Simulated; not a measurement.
CH$_{5}$FOSSi (`C[Si](O)(F)S`). The species carries charge 0 and has multiplicity 1. All single points use the PBE0-D4/def2-TZVP geometry. It is one conformer, not always the lowest.

```xyz
10

C    -0.582   -0.209   -1.332
Si    0.014   -0.058    0.407
O     0.335    1.473    0.885
F    -1.144   -0.597    1.373
S     1.786   -1.199    0.624
H    -0.725   -1.258   -1.603
H     0.137    0.233   -2.025
H    -1.539    0.305   -1.451
H    -0.375    1.955    1.313
H     2.093   -0.644    1.809
```

What is the dipole moment at PBE/def2-TZVPP? (Estimate.)

Computed: 1.56 D, with components (-0.90, 1.22, -0.37) D in this frame, pointing from negative to positive charge.

And with r2SCAN, B3LYP, ωB97M-V? (Best estimate.)

Computed: r2SCAN 1.62 D, B3LYP 1.57 D, ωB97M-V 1.59 D.

Give the Mulliken charges with PBE, ωB97M-V, B3LYP in def2-TZVPP. (Estimate.)

The program gave:
| atom | PBE | ωB97M-V | B3LYP |
| --- | --- | --- | --- |
| C1 | -0.40 | -0.46 | -0.40 |
| Si2 | 0.65 | 0.72 | 0.78 |
| O3 | -0.35 | -0.38 | -0.40 |
| F4 | -0.28 | -0.31 | -0.33 |
| S5 | -0.28 | -0.26 | -0.28 |
| H6 | 0.11 | 0.13 | 0.11 |
| H7 | 0.12 | 0.13 | 0.12 |
| H8 | 0.10 | 0.12 | 0.10 |
| H9 | 0.19 | 0.18 | 0.19 |
| H10 | 0.12 | 0.13 | 0.12 |

B3LYP here is the variant with VWN-RPA as its local correlation; programs differ in this.

Wall-clock times of runs on this molecule (10 atoms): PBE0-D4/def2-TZVPP single point, 3.1 s; B97M-V/def2-TZVPP single point, 9 s; wB97M-V/def2-TZVPP single point, 12 s; PBE0-D4/def2-TZVP relaxation, 33 s; PBE0-D4/def2-TZVP vibrational analysis, 2.2 min. They ran on 4 threads of Arm Neoverse V1. The hosts were shared, and the program was a development build.
